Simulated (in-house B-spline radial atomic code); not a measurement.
Ionisation energies along the 88-electron series, configuration [Rn] 5f2, as differences of self-consistent energies. NIST's values go from ground level to ground level; the uncertainty of those that are theory runs from under 0.1 % in few-electron ions to several per cent in heavy many-electron ones. Computed with an all-electron radial atomic-structure program (B-spline basis): non-relativistic Hartree-Fock, average of the configuration, point nuclei.

This level leaves out relativity, spin-orbit splitting included, which matters for heavy ions.

```
 ion  configuration after  ionisation energy (eV)  IE/(q+1)² (eV)  -ε less Coulomb ΔSCF (eV)  tabulated value (eV)    tabulated kind  computed minus tabulated (eV)
Pa3+             [Rn] 5f1                   34.83          2.1772                     1.8823                  30.9    semi-empirical                           3.93
 U4+             [Rn] 5f1                   52.49          2.0996                      1.926                    46  tabulated theory                           6.49
Np5+             [Rn] 5f1                   71.83          1.9953                     1.9534                    65  tabulated theory                           6.83
```

Cost: 6 timed runs behind this needed 0.1 to 0.16 s of wall time each (median 0.11 s), on one thread (processor not recorded).
